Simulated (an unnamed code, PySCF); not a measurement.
System: hydrogen fluoride with 1 H2O, sum formula H₃OF, charge 0, multiplicity 1. 
Coordinates optimised at B3LYP-D3(BJ)/def2-TZVP (unnamed code):
```
O
H 1 0.9637
H 1 0.9637 2 106.39
H 1 1.6905 2 113.90 3 -126.31
F 4 0.9446 3 154.89 1 171.74
```

Quantity: atomisation energy (electronic, to ground-state atoms), in kcal/mol. Cores are frozen in the correlated levels unless marked. UHF or UKS for open shells. No spin-orbit coupling. Non-relativistic. The coupled-cluster limit lacks core correlation, which all-electron functionals hold. Basis-set limits of correlation are two-point, X^-3; Hartree-Fock from the larger set.

```json
[
 {"level": "TPSS-D4/def2-TZVPD", "program": "PySCF + dftd4", "atomisation energy (kcal/mol)": "375.3"},
 {"level": "PBE0-D3(BJ)/def2-TZVP", "program": "unnamed code + dftd3", "atomisation energy (kcal/mol)": "369.3"},
 {"level": "LC-wPBE-D4/def2-TZVPD", "program": "unnamed code + dftd4", "atomisation energy (kcal/mol)": "?"},
 {"level": "B2PLYP-D4/def2-TZVPD", "program": "unnamed code + dftd4", "atomisation energy (kcal/mol)": "?"},
 {"level": "SCS-MP2/def2-QZVPP", "program": "unnamed code", "atomisation energy (kcal/mol)": "385.5"},
 {"level": "CCSD(T)/CBS(def2-TZVPPD,def2-QZVPPD)", "program": "unnamed code", "atomisation energy (kcal/mol)": "383.6"}
]
```

Question: Fill in the missing entries.

Answer: 
- LC-wPBE-D4/def2-TZVPD, atomisation energy (kcal/mol): 373.9
- B2PLYP-D4/def2-TZVPD, atomisation energy (kcal/mol): 374.4
